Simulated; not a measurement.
H₂Al₂Br₄, singlet, at a GFN2-xTB geometry (such geometries of metal compounds can be far from the true shape); B3LYP/3-21G.

The program was given this input:
Input:
```yaml
crystal:
  periodic: [false, false, false]
  atoms:
    - {symbol: Al, position_ang: [1.33883180, -0.00324852, 0.00512082]}
    - {symbol: Al, position_ang: [-1.33883180, 0.00324852, -0.00512082]}
    - {symbol: H, position_ang: [0.00289370, 1.18758897, -0.00317581]}
    - {symbol: Br, position_ang: [2.18407059, 0.00019421, 2.06268283]}
    - {symbol: Br, position_ang: [2.19975858, -0.01083108, -2.04591538]}
    - {symbol: H, position_ang: [-0.00289370, -1.18758897, 0.00317581]}
    - {symbol: Br, position_ang: [-2.19975858, 0.01083108, 2.04591538]}
    - {symbol: Br, position_ang: [-2.18407059, -0.00019421, -2.06268283]}
basis:
  gaussian:
    orbitals: 3-21G.json
    point_charges:
      - {charge: 1.0, position_ang: [4.4854, -3.3980, -2.0939]}
hamiltonian:
  xc: b3lyp
```
The basis file holds 3-21G in the JSON format of the Basis Set Exchange.

What the program printed (banner, timings and long lists left out):

```
Functional definition: B3LYP
1078 factors; integrals over basis functions are off by at most 3.5e-4 eV
mean field evaluation 1: about -291999.8680 eV, gradient 1.8e1 eV
mean field evaluation 2: about -291999.4915 eV, gradient 2.1e1 eV
mean field evaluation 4: about -292001.1319 eV, gradient 3.1e-1 eV
mean field evaluation 8: about -292001.1331 eV, gradient 1.6e-2 eV
mean field -292001.13306262 eV, -10730.8437145746 hartree, gradient 5.8e-5 eV, S^2 0.000000; 0 other end points of the search recorded, 0 dependent functions left out
reference -292001.13335620 eV, -10730.8437253633 hartree; 84, 84 occupied and 38, 38 virtual orbitals, 1078 factors
Total energy: -292001.13335620 eV, -10730.8437253633 hartree
```
